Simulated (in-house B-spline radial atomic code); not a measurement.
KLI/ALDAx excitations of Lv⁴⁺

Method: KLI/ALDAx. Computed with an all-electron radial atomic-structure program (B-spline basis): linear response of the closed shell [Rn] 5f14 6d10 7s2 with the adiabatic LDA exchange kernel on the exchange-only KLI potential; scalar-relativistic (spin-free one-electron X2C), finite nucleus, no spin-orbit coupling, no double excitations, S, P, D and F terms only; shells from n = 5 respond. Only terms of natural parity with L up to 3 were computed.

The configuration is carried over from the isoelectronic series.

Spin-orbit coupling is strong here, so these LS terms don't match observed levels.

Command:
```bash
python run_td.py task.json out
```
Settings (radii: box in bohr, nucleus in fm):
```
Z                        116
electrons                112
configuration            [Rn] 5f14 6d10 7s2
hamiltonian              x2c
method                   kli
box_radius               19.1
rms_radius               6.12259
intervals                102
```

Time taken, with all properties: 13 s on 1 thread of Arm Neoverse N1, on a shared host.

The lowest states, in the order of their Tamm-Dancoff energies; the method's threshold (minus the highest occupied level) is 61.11 eV. Labels give the largest channel, * marks a mixed state, and oscillator strengths are full-response dipole values. Semilocal kernels can invert the small singlet-triplet splittings of Rydberg terms. Energies in eV:

```csv
state,full response,Tamm-Dancoff,oscillator strength
7s → 7p 3P,18.723,18.786,-
7s → 7p 1P,21.115,21.351,1.19
6d → 7p 3P,?,?,-
6d → 7p 3F,?,?,-
6d → 7p 1F,26.612,26.620,-
6d → 7p 1P,27.872,28.098,1.67
7s → 8s 3S,32.79,32.80,-
7s → 8s 1S,33.49,33.52,-
7s → 7d 3D,34.35,34.36,-
7s → 7d 1D,34.81,34.81,-
7s → 6f 3F,35.37,35.40,-
7s → 6f 1F,36.43,36.45,-
7s → 8p 3P,39.30,39.31,-
7s → 8p 1P,39.58,39.59,0.0197
6d → 8s 3D,39.76,39.76,-
6d → 8s 1D,39.98,39.99,-
```

Question: Where does 6d → 7p 3F lie?

Answer: At 25.948 eV in full response, 25.970 eV in Tamm-Dancoff.

Question: Where does 6d → 7p 3P lie?

Answer: At 25.793 eV in full response, 25.825 eV in Tamm-Dancoff.

Question: How large is the singlet-triplet splitting of 7s → 7p (P terms) in Tamm-Dancoff?

Answer: 2.56 eV, from the unrounded values.

Question: What polarisabilities and dispersion coefficient does the method give?

Answer: Dipole 7.151 bohr³, quadrupole 15.67 bohr⁵, C6 54.86 hartree·bohr⁶ for two such species.
